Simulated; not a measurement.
Species: Cm35+. Configuration: [Kr] 4d10 4f14 5s1. Calculated with a radial shooting solver on a logarithmic mesh with Libxc functionals: Dirac Kohn-Sham, PBEsol, spin-unpolarised, spherical densities, point nucleus.

X-ray form factor f0, the Fourier transform of the density (f0(0) = 61):

sin(theta)/lambda (1/angstrom),f0 (electrons)
0.05,60.918
0.1,60.673
0.15,60.268
0.2,59.707
0.25,58.999
0.3,58.151
0.4,56.078
0.5,53.580
0.6,50.764
0.8,44.606
1,38.389
1.25,31.392
1.5,25.766
2,18.624

Time and hardware: the run behind this took 0.16 s of wall time on one thread (processor not recorded).
